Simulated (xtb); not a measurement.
C3H5 (SMILES [CH]1CC1), doublet, geometry from GFN2-xTB, atoms displaced at random by about 0.06 Å a coordinate; GFN2-xTB in xtb.

Starting point, a job that works:

The xtb input:
```
$ xtb mol.xyz --gfn 2 --chrg 0 --uhf 1 --ohess --json

# file mol.xyz
8

C      0.10170281     0.78443184    -0.11072689
C      0.83586669    -0.31506863     0.00955900
C     -0.75230949    -0.42607078     0.02185395
H      0.02574799     1.65302308    -0.69791024
H      1.38115389    -0.69942755    -0.76225182
H      1.28860266    -0.59004680     1.04599276
H     -1.13464191    -0.52144049     0.93323756
H     -1.35114797    -0.68420677    -0.93468485
```

It converges to -8.83932 Eh.

Edit:
```diff
-$ xtb mol.xyz --gfn 2 --chrg 0 --uhf 1 --ohess --json
+$ xtb mol.xyz --gfn 3 --chrg 0 --uhf 1 --ohess --json
```

Task: Predict the outcome of the edited job.

Result: --gfn 3 names no method. The program accepts it and gives the same energy as the correct input, -8.83932 Eh, so here the slip does no harm.

Edit:
```diff
-$ xtb mol.xyz --gfn 2 --chrg 0 --uhf 1 --ohess --json
+$ xtb mol.xyz --gfn 2 --chrg 0 --uhf 1 --ohess --solvent --json
```

Task: What happens when this is run?

Result: An option is misspelt. The program ignores the option; the run is otherwise unchanged.

Edit:
```diff
-$ xtb mol.xyz --gfn 2 --chrg 0 --uhf 1 --ohess --json
+$ xtb mol.xyz --gfn 2 --chrg 0 --uhf 1 --ohess --iterations 3 --json
```

Task: What does the program do after this edit?

Result: --iterations 3 is too few SCF cycles. The run doesn't converge: `-1- scf: Self consistent charge iterator did not converge`.
